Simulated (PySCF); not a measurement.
Compound: C2H10AsBO.
Geometry (GFN2-xTB, Å), atoms numbered from 1 in this order:
```
atom  x, y, z in Å
C1    -2.756    0.089   -0.243
O2    -1.628   -0.739   -0.278
C3    -0.410   -0.027   -0.198
B4     0.870   -1.040   -0.245
As5    2.504    0.312   -0.254
H6    -2.810    0.656    0.697
H7    -3.629   -0.556   -0.325
H8    -2.754    0.806   -1.078
H9    -0.407    0.580    0.732
H10   -0.367    0.706   -1.034
H11    1.007   -1.637   -1.261
H12    1.050   -1.686    0.735
H13    3.933   -0.096   -0.227
H14    2.709    1.297   -1.351
H15    2.684    1.343    0.804
```

The closed-shell SCF was solved with PySCF and density fitting under several settings on one GFN2-xTB geometry (grid level 2 and gas phase unless stated).

```csv
settings,basis functions,SCF cycles,E (Eh),HOMO (eV),LUMO (eV),dipole (D)
PBE0/pcSseg-1,159,11,-2417.3684,-6.76,0.07,4.75
wB97X-D/def2-SVPD,201,12,-2417.7298,-8.84,1.50,4.69
"B97-2/pcSseg-1, IEF-PCM tetrahydrofuran",159,11,-2418.4008,-6.75,0.56,6.09
```

Problem. Estimate the rows for these settings: (1) PBE0/6-311G**; (2) WP04/3-21G.

Solution. 
```csv
settings,basis functions,SCF cycles,E (Eh),HOMO (eV),LUMO (eV),dipole (D)
PBE0/6-311G**,176,12,-2417.6337,-6.73,0.07,4.60
WP04/3-21G,78,11,-2422.5959,-7.42,-1.58,4.74
```

Problem. Over all rows, what range does the HOMO–LUMO gap span?

Solution. From 5.84 eV (WP04/3-21G) to 10.34 eV (wB97X-D/def2-SVPD). The functional of the narrowest has 12 % exact exchange, that of the widest range-separated exact exchange.

Problem. And the dipole moment?

Solution. From 4.60 D (PBE0/6-311G**) to 6.09 D (B97-2/pcSseg-1, IEF-PCM tetrahydrofuran); the largest is 1.32 times the smallest, and the median is 4.74 D.

Problem. Compare two rows with the functional PBE0: PBE0/6-311G** and PBE0/pcSseg-1. Which energy is lower, and by how much?

Solution. PBE0/6-311G** (176 functions) lies 0.2653 Eh or 166 kcal/mol below PBE0/pcSseg-1 (159 functions).

wB97X-D ran without the empirical dispersion term, which would shift the total energy alone. Cycle counts include a coarse-grid stage where the run had one. All basis functions are spherical, in the Pople sets too. WP04 was designed for NMR shieldings or shifts; total energies of different functionals aren't comparable. The species at its GFN2-xTB geometry (one conformer only).

Wall-clock times with 15 atoms in the input: WP04/3-21G NMR shielding, 8 s; PBE0/pcSseg-1 NMR shielding, 17 s; B97-2/pcSseg-1 NMR shielding, 18 s; PBE0/6-311G** indirect spin-spin coupling, 35 s; TDDFT wB97X-D/def2-SVPD, 71 s. They ran on one thread of Arm Neoverse N1 or Arm Neoverse V1 (where recorded). This isn't a like-for-like benchmark. Some hosts were shared with other jobs, which can slow a run.
